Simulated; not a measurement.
System: ZnI, charge 1, multiplicity 1. 
Structure (B3LYP-D3(BJ)/def2-TZVP minimum search):
SMILES: [Zn+][I]
```xyz
2

Zn     0.0000     0.0000    -1.5361
I      0.0000     0.0000     0.8695
```
Charge +1, spin multiplicity 1.

Quantity: vertical triplet-singlet gap (E(triplet) - E(singlet); each state is the SCF solution reached for its spin), in eV. Correlated levels leave the core frozen; radicals and triplets are spin-unrestricted; no spin-orbit term is included. The frozen core is the preceding noble-gas configuration, with the filled d and f shells of earlier blocks. Past Kr the def2 sets carry scalar-relativistic core potentials. Basis-set limits of correlation are two-point, X^-3; Hartree-Fock from the larger set. [CCSD(T)-MP2]/basis is that difference in the basis named.

| level | program | vertical triplet-singlet gap (eV) |
|---|---|---|
| HF/def2-TZVPPD | unnamed code | 1.03 |
| HF/def2-QZVPPD | unnamed code | ___ |
| r2SCAN/def2-TZVPD | unnamed code | ___ |
| B3LYP/def2-TZVPD | unnamed code | 1.54 |
| B2PLYP/def2-TZVPD | unnamed code | 1.58 |
| MP2/def2-QZVPPD | unnamed code | 1.62 |
| RI-MP2/def2-QZVPPD | unnamed code | 1.62 |
| SCS-MP2/def2-TZVPPD | unnamed code | 1.62 |
| CCSD/CBS(def2-TZVPPD,def2-QZVPPD) | unnamed code | ___ |
| CCSD(T)/def2-SVPD | unnamed code | 1.66 |
| CCSD(T)/def2-TZVPPD | unnamed code | ___ |
| CCSD(T)/def2-QZVPPD | unnamed code | 1.62 |
| RI-MP2/CBS(def2-TZVPPD,def2-QZVPPD)+[CCSD(T)-MP2]/def2-SVPD | unnamed code | ___ |
| RI-MP2/CBS(def2-TZVPPD,def2-QZVPPD)+[CCSD(T)-MP2]/def2-QZVPPD | unnamed code | 1.65 |
| CCSD(T)/CBS(def2-TZVPPD,def2-QZVPPD) | unnamed code | 1.64 |

Q: Complete the blanks.

A: 
- HF/def2-QZVPPD, vertical triplet-singlet gap (eV): 1.02
- r2SCAN/def2-TZVPD, vertical triplet-singlet gap (eV): 1.41
- CCSD/CBS(def2-TZVPPD,def2-QZVPPD), vertical triplet-singlet gap (eV): 1.56
- CCSD(T)/def2-TZVPPD, vertical triplet-singlet gap (eV): 1.61
- RI-MP2/CBS(def2-TZVPPD,def2-QZVPPD)+[CCSD(T)-MP2]/def2-SVPD, vertical triplet-singlet gap (eV): 1.63
